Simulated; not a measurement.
Ni II, 27 electrons, occupied as [Ar] 3d9.

Method: Dirac Kohn-Sham, PBE, spin-unpolarised, spherical densities, finite nucleus; open shells fill j = l - 1/2 first; Fermi nuclear charge, rms radius 3.7757 fm; computed with a radial shooting solver on a logarithmic mesh with Libxc functionals.

Energy parts (eV):
total: -41370.670
kinetic: 42038.651
electron-nucleus: -99299.785
Hartree: 17614.453
exchange-correlation: -1723.989

Orbitals (lengths in bohr, moments of r in powers of bohr):
\begin{tabular}{lrrrrrr}
orbital & occ. & eigenvalue (eV) & <r^4> & <1/r> & <r> & small-component weight \\ \hline
1s1/2 & 2 & -8213.505 & 0.00003983 & 28.09 & 0.05409 & 1.02e-02 \\
2s1/2 & 2 & -984.0102 & 0.008720 & 6.099 & 0.2447 & 1.91e-03 \\
2p1/2 & 2 & -858.6956 & 0.006338 & 6.050 & 0.2131 & 1.89e-03 \\
2p3/2 & 4 & -841.2041 & 0.006664 & 5.925 & 0.2163 & 1.86e-03 \\
3s1/2 & 2 & -114.2870 & 0.6717 & 1.914 & 0.7438 & 4.16e-04 \\
3p1/2 & 2 & -76.2533 & 0.9205 & 1.779 & 0.7783 & 3.70e-04 \\
3p3/2 & 4 & -74.0807 & 0.9725 & 1.749 & 0.7888 & 3.62e-04 \\
3d3/2 & 4 & -13.0868 & 7.694 & 1.313 & 1.068 & 2.25e-04 \\
3d5/2 & 5 & -12.8658 & 8.017 & 1.303 & 1.077 & 2.22e-04 \\
4s1/2 & 0 & -11.5283 & 112.4 & 0.4836 & 2.674 & 3.72e-05 \\
4p1/2 & 0 & -6.5202 & 345.3 & 0.3635 & 3.499 & 2.13e-05 \\
4p3/2 & 0 & -6.4384 & 358.6 & 0.3594 & 3.535 & 2.10e-05 \\
\end{tabular}

The highest occupied level is 3d5/2 at -12.866 eV. Summed over all electrons, <r^2> = 20.43 bohr^2, which gives a Langevin (diamagnetic) susceptibility term of -16.2 x 10^-6 cm^3/mol. For comparison, the ionisation energy in NIST's Atomic Spectra Database is 18.169 eV (measured). In exact Kohn-Sham theory the highest level is minus the ionisation energy, but local and semilocal functionals leave it too shallow, through self-interaction and a potential that decays too fast; potentials with the right tail come closer. The electron density at the nucleus is 1.96e+04 e/bohr^3. The density falls to 0.001 e/bohr^3 at r = 3.38 bohr.

Beside tabulated values, note that spin-unpolarised runs miss the spin-polarisation part of the exchange energy of open shells.

The calculation behind this needed 0.12 s on one thread (processor not recorded).
